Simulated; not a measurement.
`B[SiH2][SiH2]Cl` + `C=CCN[SiH3]` → `BN([SiH3])CC=C` + `[SiH3][SiH2]Cl`  (cleavage of the B–Si bond)

Computed with an electronic-structure code on PBE0-D4/def2-TZVP structures; ΔE is electronic, products minus reactants. CBS: MP2 limit from def2 TZ/QZ plus the TZ coupled-cluster correction, frozen cores. Each species was taken in one conformer, which may not be the lowest. Close contacts that the SMILES don't draw, and that count in the energies: Cl···B 2.28 Å in `B[SiH2][SiH2]Cl`.

`B[SiH2][SiH2]Cl`:

```xyz
10

B    -0.872   -1.104    0.701
Si   -0.328   -0.358   -1.106
Si    0.940    1.215    0.042
Cl    0.717    0.070    1.838
H    -0.544   -2.206    1.025
H    -1.837   -0.622    1.219
H    -1.375    0.267   -1.960
H     0.558   -1.190   -1.965
H     2.403    1.391   -0.140
H     0.338    2.537    0.348
```

`C=CCN[SiH3]`:

Z-matrix (Å, degrees):
```
C
C 1 1.496
N 1 1.451 2 113.2
H 1 1.097 2 109.4 3 123.7
H 1 1.097 2 109.5 3 -120.3
C 2 1.325 1 124.2 3 -121.1
H 2 1.088 1 115.8 3 57.2
Si 3 1.717 1 123.8 2 -95.9
H 3 1.008 1 112.9 2 58.3
H 6 1.086 2 121.2 1 -1.1
H 6 1.084 2 121.9 1 179.2
H 8 1.495 3 115.4 1 65.3
H 8 1.485 3 107.4 1 -174.3
H 8 1.488 3 108.5 1 -54.2
```

`BN([SiH3])CC=C`:

Z-matrix (Å, degrees):
```
Si
N 1 1.757
H 1 1.485 2 111.9
H 1 1.487 2 108.1 3 119.2
H 1 1.480 2 108.3 3 -121.0
C 2 1.466 1 116.8 3 -78.2
B 2 1.396 1 121.6 3 99.9
C 6 1.495 2 112.1 1 62.0
H 6 1.094 2 107.6 1 -176.8
H 6 1.096 2 109.9 1 -59.8
H 7 1.200 2 119.3 1 -178.5
H 7 1.197 2 119.3 1 1.4
C 8 1.325 6 124.2 2 -120.7
H 8 1.088 6 115.7 2 58.4
H 13 1.086 8 121.3 6 -0.1
H 13 1.084 8 121.7 6 -179.8
```

`[SiH3][SiH2]Cl`:

Z-matrix (Å, degrees):
```
Si
Si 1 2.338
H 1 1.486 2 109.6
H 1 1.488 2 109.6 3 119.9
H 1 1.486 2 109.6 3 -120.2
Cl 2 2.065 1 108.7 3 60.2
H 2 1.485 1 111.8 3 -58.6
H 2 1.485 1 111.9 3 179.0
```

| species | CCSD(T)/CBS(def2) energy (Eh) |
| --- | --- |
| `B[SiH2][SiH2]Cl` | -1066.33921 |
| `C=CCN[SiH3]` | -463.33924 |
| `BN([SiH3])CC=C` | -488.76701 |
| `[SiH3][SiH2]Cl` | -1040.97629 |

Work out ΔE.

ΔE = (-488.76701) + (-1040.97629) − (-1066.33921) − (-463.33924) = -0.06485 Eh = -40.7 kcal/mol.

Largest T1 diagnostic among the species: 0.012.

Leaving LDA and LC-ωPBE aside and taking each functional with its dispersion term where it has one, the values, not all of them listed here, spread over 7.5 kcal/mol, from BHLYP-D4 to PBE-D4. LDA lies +1.0 kcal/mol from PBE without D4. In def2-TZVPP, CCSD(T) changes the Hartree–Fock value by +6.4 kcal/mol (the triples alone add +0.9 kcal/mol) and MP2 changes it by +5.8 kcal/mol.

Wall-clock times of runs on species here (8 to 16 atoms): PBE-D4/def2-TZVPP single point (4 runs), 1.9 to 4.3 s each; PBE0-D4/def2-TZVPP single point (4 runs), 2 to 5.5 s each; BHLYP-D4/def2-TZVPP single point (4 runs), 2.1 to 6 s each; PBE0-D4/def2-TZVP relaxation (4 runs), 17 to 78 s each; PBE0-D4/def2-TZVP vibrational analysis (4 runs), 69 s to 4.2 min each; CCSD(T)/def2-TZVPP single point (4 runs), 23 s to 6.9 min each. They ran on 2 to 4 threads of AMD EPYC 9R45 or Arm Neoverse V1 (where recorded). Some hosts were shared, and the program was a development build.
